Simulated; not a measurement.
The numbers below are computed, except where a source is named.
The platinum ion Pt3+, configuration [Kr] 4d10 4f14 5s1 5p6 5d8 (not the ground configuration).

Level of theory: Dirac Kohn-Sham, LDA (Slater exchange, Perdew-Wang correlation), spin-unpolarised, spherical densities, finite nucleus; open shells fill j = l - 1/2 first; Fermi nuclear charge, rms radius 5.427 fm (a radial shooting solver on a logarithmic mesh with Libxc functionals).

Energy parts (hartree):
part                       energy
total                 -18426.6980
kinetic                21062.0136
electron-nucleus      -46221.2388
Hartree                 7077.8700
exchange-correlation    -345.3429

Orbitals (lengths in bohr, moments of r in powers of bohr; r(max) is where P^2 peaks):
orbital  occ.  eigenvalue (hartree)   r(max)       <r^4>   <1/r>      <r>
1s1/2       2             -2875.637  0.01063   4.533e-07   93.82  0.01716
2s1/2       2             -506.0884  0.06148  0.00006636   23.02  0.07175
2p1/2       2             -485.4289  0.04533  0.00003949   22.99  0.05908
2p3/2       4             -421.9603  0.05260  0.00006038   18.86  0.06751
3s1/2       2             -119.9745   0.1730    0.002423   8.448   0.1867
3p1/2       2             -110.6410   0.1615    0.002114   8.369   0.1769
3p3/2       4             -96.69272   0.1763    0.002893   7.291   0.1924
3d3/2       4             -81.03136   0.1374    0.001926   7.191   0.1676
3d5/2       6             -78.02204   0.1414    0.002117   6.944   0.1724
4s1/2       2             -26.90325   0.3905     0.05499   3.574   0.4152
4p1/2       2             -22.93741   0.3888     0.05887   3.466   0.4180
4p3/2       4             -19.60577   0.4196     0.08012   3.090   0.4520
4d3/2       4             -13.08048   0.4130     0.09694   2.886   0.4617
4d5/2       6             -12.46043   0.4226      0.1065   2.799   0.4729
5s1/2       1              -5.13857   0.8661       1.449   1.451   0.9442
4f5/2       6              -4.11045   0.3819      0.2074   2.414   0.5104
4f7/2       8              -3.98276   0.3865      0.2198   2.380   0.5175
5p1/2       2              -3.85021   0.9151       2.048   1.328    1.019
5p3/2       4              -3.27300   0.9939       2.920   1.194    1.112
5d3/2       4              -1.52167    1.193       9.480  0.9075    1.437
5d5/2       4              -1.45766    1.227       10.69  0.8776    1.481

The highest occupied level is 5d5/2 at -39.665 eV. The density falls to 0.001 e/bohr^3 at r = 3.32 bohr. The electron density at the nucleus is 1.965e+06 e/bohr^3. Summed over all electrons, <r^2> = 38.08 bohr^2, which gives a Langevin (diamagnetic) susceptibility term of -30.2 x 10^-6 cm^3/mol.

Cost: the calculation behind this took 0.24 s of wall time on one thread (processor not recorded).
